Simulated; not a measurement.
The numbers below are computed, except where a source is named.
Bh10+, configuration [Hg] 5f(5/2: 5, 7/2: 8) 6p(1/2: 2, 3/2: 2) (not the ground configuration).

Level of theory: Dirac Kohn-Sham, PBE, spin-unpolarised, spherical densities, finite nucleus; Fermi nuclear charge, rms radius 5.97 fm (estimated from 0.836 A^(1/3) + 0.57 fm) (a radial shooting solver on a logarithmic mesh with Libxc functionals).

Energy parts (eV):
| part | energy |
|---|---|
| total | -1136514.94 |
| kinetic | 1546612.60 |
| electron-nucleus | -3062575.04 |
| Hartree | 396728.68 |
| exchange-correlation | -17281.17 |

Orbitals (lengths in bohr, moments of r in powers of bohr; r(90%) holds 90 % of the orbital's charge):
orbital  occ.  eigenvalue (eV)      <r>  r(90%)  <1/r>
1s1/2       2        -169402.5  0.01070  0.0202  166.1
2s1/2       2        -33788.35  0.04394  0.0706  43.79
2p1/2       2        -32848.31  0.03454  0.0600  44.12
2p3/2       4        -24457.73  0.04705  0.0767  27.22
3s1/2       2        -9041.211   0.1157   0.172  15.53
3p1/2       2        -8589.157   0.1074   0.164  15.52
3p3/2       4        -6581.857   0.1297   0.195  11.02
3d3/2       4        -5873.005   0.1108   0.173  10.92
3d5/2       6        -5510.646   0.1171   0.181  10.19
4s1/2       2        -2618.495   0.2487   0.356  6.638
4p1/2       2        -2401.216   0.2446   0.355  6.549
4p3/2       4        -1839.953   0.2859   0.412  5.016
4d3/2       4        -1500.116   0.2779   0.410  4.847
4d5/2       6        -1405.180   0.2893   0.426  4.586
4f5/2       6        -957.9839   0.2694   0.411  4.364
4f7/2       8        -930.6076   0.2747   0.419  4.267
5s1/2       2        -755.7912   0.4968   0.700  3.051
5p1/2       2        -661.4995   0.5073   0.720  2.946
5p3/2       4        -506.6630   0.5903   0.837  2.352
5d3/2       4        -368.7318   0.6309   0.910  2.146
5d5/2       6        -346.1135   0.6566   0.947  2.040
5f5/2       5        -186.3068   0.7834    1.18  1.655
5f7/2       8        -181.8809   0.7997    1.21  1.616
6s1/2       2        -240.7988    1.016    1.42  1.364
6p1/2       2        -207.6041    1.081    1.52  1.267
6p3/2       2        -173.6987    1.256    1.76  1.045

The highest occupied level is 6p3/2 at -173.70 eV. Summed over all electrons, <r^2> = 28.40 bohr^2, which gives a Langevin (diamagnetic) susceptibility term of -22.5 x 10^-6 cm^3/mol. The electron density at the nucleus is 2.244e+07 e/bohr^3. The density falls to 0.001 e/bohr^3 at r = 2.45 bohr.

Run time: the run behind this took 0.18 s of wall time on one thread (processor not recorded).
